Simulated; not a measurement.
`F[SiH2][InH2]` + `N=C=O` → `O=C=[N][InH2]` + `F[SiH3]` at 600 K and 1 bar (cleavage of the In–Si bond).

Isolated molecules relaxed with PBE0-D4/def2-TZVP; ΔE leaves out vibrations. CCSD(T)/CBS adds triple-zeta CCSD(T) − MP2 to the extrapolated MP2 energy (def2 sets, frozen cores). This one scheme is used for every species. Elements past krypton have def2 core potentials. For In outer-core shells are correlated without core-valence functions, which leaves a few kJ/mol of doubt a bond. One conformer a species, not always the lowest.

```json
{"species": "`F[SiH2][InH2]`", "CCSD(T)/CBS energy (Eh)": "-581.11562", "H − E (kJ/mol)": "132.3", "S (J/(mol·K))": "408.5"}
{"species": "`N=C=O`", "CCSD(T)/CBS energy (Eh)": "-168.51995", "H − E (kJ/mol)": "83.3", "S (J/(mol·K))": "274.5"}
{"species": "`O=C=[N][InH2]`", "CCSD(T)/CBS energy (Eh)": "-358.93890", "H − E (kJ/mol)": "110.5", "S (J/(mol·K))": "391.3"}
{"species": "`F[SiH3]`", "CCSD(T)/CBS energy (Eh)": "-390.72345", "H − E (kJ/mol)": "101.0", "S (J/(mol·K))": "280.0"}
```

H − E and S are ideal-gas, rigid-rotor, harmonic terms from PBE0-D4/def2-TZVP, for one conformer and one mirror image of each species. 1 Eh = 2625.50 kJ/mol, R = 8.31446 J/(mol·K).

Problem. By hand: ΔE, ΔH, ΔS and ΔG.

Solution. ΔE = (-358.93890) + (-390.72345) − (-581.11562) − (-168.51995) = -0.02678 Eh = -70.3 kJ/mol. Δ(H − E) = 110.5 + 101.0 − 132.3 − 83.3 = -4.1, so ΔH = -74.4 kJ/mol. ΔS = 391.3 + 280.0 − 408.5 − 274.5 = -11.7 J/(mol·K). ΔG = -74.4 − 600 × (-11.7)/1000 = -67.4 kJ/mol.

Problem. By hand: the equilibrium constant, and the temperature at which ΔG would vanish if ΔH and ΔS stayed fixed.

Solution. log₁₀ K = −ΔG/(RT ln 10) = 5.9. ΔG = 0 at ΔH/ΔS = 6359 K, far beyond where these terms or the molecules hold.

The number of gas molecules stays the same, so ΔS is small and ΔH decides. A doubt of 5 kJ/mol in ΔE shifts log₁₀ K by 0.4 here. Other conformers and mirror images would add mixing entropy, several J/(mol·K) or more a flexible species. These are equilibria of isolated gas molecules and say nothing of rates. Largest T1 diagnostic: 0.018 (customary marks: 0.02 for closed shells, 0.045 for open ones).

Wall times of runs on species here (4 to 7 atoms): PBE0-D4/def2-TZVP relaxation (4 runs), 2.8 to 43 s each; PBE0-D4/def2-TZVP vibrational analysis (4 runs), 7.5 to 71 s each. They ran on 2 to 4 threads of Arm Neoverse V2 or Intel Xeon 6975P-C (where recorded). Some hosts were shared with other jobs. The program was a development build.
